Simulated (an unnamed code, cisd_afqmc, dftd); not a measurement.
System: BH₃, charge 0, singlet. BH3 (SMILES B).
B3LYP-D3(BJ)/def2-TZVP minimum from the unnamed code:
```
B
H 1 1.1893
H 1 1.1893 2 120.00
H 1 1.1893 2 120.00 3 180.00
```

Quantity: enthalpy of formation at 298 K (by atomisation, with harmonic B3LYP-D3(BJ) thermal terms and the atoms' measured values of the G2/97 table; no spin-orbit terms), in kcal/mol. Open shells are spin-unrestricted; no spin-orbit coupling. Correlated methods leave the cores frozen. Rows without X2C or -DK are non-relativistic. AFQMC/CISD: phaseless, guided by CISD from CCSD amplitudes; bars are statistical, one sigma. Outlying blocks are dropped, and bars are widened where a walk drifts. Over all cases where full CI ran beside it in this data, AFQMC minus full CI had a median of +0.1 mEh and passed +0.4 mEh in a tenth of the cases. CBS(X,Y): correlation extrapolated as X^-3, Hartree-Fock from the larger set (Q,5: extrapolated as (X+1)exp(-9√X)). A bracket is a step between two methods taken in the basis named. Functionals run without relativity, which enters their misses. Double hybrids freeze cores in their MP2 part. '+ core + X2C': CCSD(T) terms for core correlation (cc-pwCVTZ) and scalar relativity (cc-pVTZ-DK). Full CI freezes restricted core orbitals, also for open shells; the composite that ends in it estimates full CI at the basis-set limit. For partners of very few electrons the exact lower level stands in for a higher one.

```tsv
level	program	enthalpy of formation at 298 K (kcal/mol)	difference against the last row
HF/CBS(cc-pVQZ,cc-pV5Z)	unnamed code	74.8	49.3
r2SCAN-D4/def2-TZVPD	unnamed code + dftd4	24.8	-0.7
B3LYP-D3(BJ)/def2-TZVPD	unnamed code + dftd3	21.2	-4.3
PBE0-D4/def2-TZVPD	unnamed code + dftd4	27.5	2.0
r2SCANh/def2-TZVPD	unnamed code	25.1	-0.4
CAM-B3LYP-D3(BJ)/def2-TZVPD	unnamed code + dftd3	21.1	-4.4
B2PLYP-D4/def2-TZVPD	unnamed code + dftd4	25.8	0.3
B2GP-PLYP/def2-TZVPD	unnamed code	26.7	1.2
MP2/cc-pVTZ	unnamed code	31.8	6.3
CCSD/CBS(cc-pVTZ,cc-pVQZ)	unnamed code	27.0	1.5
CCSD(T)/CBS(cc-pVTZ,cc-pVQZ)	unnamed code	26.2	0.7
CCSDT(Q)/cc-pVDZ	unnamed code	42.5	17.0
CCSD(T)/CBS(cc-pVQZ,cc-pV5Z) + [AFQMC/CISD - CCSD(T)]/cc-pVTZ + core + X2C	unnamed code + cisd_afqmc	25.4 ± 0.1	-0.1
CCSD(T)/CBS(cc-pVQZ,cc-pV5Z) + [CCSDT(Q) - CCSD(T)]/cc-pVTZ + core + X2C	unnamed code	25.6	0.1
CCSD(T)/CBS(cc-pVQZ,cc-pV5Z) + [CCSDT(Q) - CCSD(T)]/cc-pVQZ + [FCI - CCSDT(Q)]/cc-pVDZ + core + X2C	unnamed code	25.5	0.0
```
